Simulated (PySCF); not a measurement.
Some computed properties have been withheld. Give your best values.

Compound: Cu(C2H4)Cl, C2H4ClCu (singlet state).
Structure used (PBE0-D3(BJ)/def2-SVP), in Å, numbered top down from 1:
```xyz
8
C2H4ClCu angstrom
Cu    -0.0079    0.0077   -1.2333
C     -0.3867    0.5609    0.6998
C      0.3930   -0.5660    0.6887
H      0.0562    1.5572    0.8030
H     -1.4750    0.4987    0.8064
H     -0.0487   -1.5635    0.7856
H      1.4825   -0.5050    0.7827
Cl    -0.0134    0.0100   -3.3328
```

```tsv
property	level	value
point group	PBE0-D3(BJ)/def2-SVP	C2v
rotational constants A, B, C	PBE0-D3(BJ)/def2-SVP	?
dipole moment	PBE0/def2-SVPD	6.45 D
HOMO energy	PBE0/def2-SVPD	-7.39 eV
LUMO energy	PBE0/def2-SVPD	-2.16 eV
lowest singlet excitation	TDDFT PBE0/def2-SVPD	3.83 eV (324 nm, f = 0.000)
strongest line among the 15 lowest singlet transitions	TDDFT PBE0/def2-SVPD	S13 at 6.92 eV (179 nm, f = 0.132)
lowest triplet excitation (Tamm–Dancoff)	TDA PBE0/def2-SVPD	?
static isotropic polarisability	PBE0/def2-SVPD	62.2 au
electronic spatial extent ⟨r²⟩ about the centre of nuclear charge	PBE0/def2-SVPD	628 bohr²
13C chemical shifts (computed TMS as zero) by class	GIAO B3LYP/pcSseg-1 (pcSseg-2 on Cu)	106.3 (C2/C3) ppm
1H chemical shifts (computed TMS as zero) by class	GIAO B3LYP/pcSseg-1 (pcSseg-2 on Cu)	5.39 (H4/H5/H6/H7) ppm
core binding energies	ΔSCF SCAN, pcX-2 on the ionised atom (unc-x2c-TZVPall on a metal), pcseg-1 elsewhere, spin-free X2C, 2p3/2 from a spin–orbit splitting computed afterwards within the 2p shell	?
```

The electronic properties come from PySCF, for the isolated species, density fitting. Metal 2p energies of this one-determinant scheme are less reliable than its 1s energies.

(1) The rotational constants A, B, C?

(2) Give the lowest triplet excitation (Tamm–Dancoff).

(3) Give the core binding energies.

Answers

(1) 23.955, 1.940, 1.840 GHz.

(2) 3.65 eV.

(3) Cl2p3/2 204.0 (Cl8), C1s 291.8 (C2/C3), Cu2p3/2 939.2 (Cu1), Cl1s 2826.7 (Cl8) eV.

The polarisability is 9.22 Å³ as a volume (1 au = 0.148185 Å³), or 1.00 au for each of the 62 electrons. The largest Löwdin shares of the HOMO are 0.81 on Cl8 and 0.18 on Cu1. With B = h/(8π²I), that is 505.379 GHz u Å² over I, the principal moments of inertia are 21.1, 260.5 and 274.6 u Å² (most abundant isotopes); the inertial defect Ic − Ia − Ib is -7.0 u Å² (zero for a rigid planar frame, negative otherwise). The vertical singlet–triplet gap S1 − T1 is 0.18 eV (TDDFT singlet less Tamm–Dancoff triplet; S1: HOMO→LUMO, weight 0.93; T1: HOMO−1→LUMO, weight 0.85).

For the TDDFT job (PBE0/def2-SVPD), the run took 13 s of wall time on one thread, Arm Neoverse V1, on a shared host.
